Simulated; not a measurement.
Reactions of `OC(O)Cl`.

Calculated with an electronic-structure code (gas phase, PBE0-D4/def2-TZVP geometries, no zero-point term in ΔE). CBS: MP2 limit from def2 TZ/QZ plus the TZ coupled-cluster correction, frozen cores. This one scheme is used for every species. For Br outer-core shells are correlated without core-valence functions, which leaves a few kJ/mol of doubt a bond. Scalar relativity is left out up to krypton. One conformer a species, not always the lowest.

```csv
reaction,MP2/CBS(def2) (eV)
`OC(O)Cl` + HCl → `OC(Cl)Cl` + H₂O,0.01
`OC(O)Cl` + `N[SiH3]` → `OC(O)N[SiH3]` + HCl,-0.14
`OC(O)Cl` + HBr → `OC(Cl)Br` + H₂O,-0.05
`OC(O)Cl` + H–F → `OC(F)Cl` + H₂O,0.02
`OC(O)Cl` + `N#CO` → `N#COC(O)O` + HCl,-0.19
```

Question: Give the CCSD(T)/CBS values in the same order. (An estimate is asked.)

Answer: the program gave: 0.09, -0.17, 0.05, -0.01, -0.22 eV.

Largest T1 diagnostic: 0.014, for `N#CO`.

Wall times of runs on species here: PBE0-D4/def2-TZVP vibrational analysis (11 runs), 0.8 s to 1.7 min each. They ran on 2 to 4 threads of AMD EPYC 7R13 or Arm Neoverse V2 (where recorded). Some shared hosts; development build.
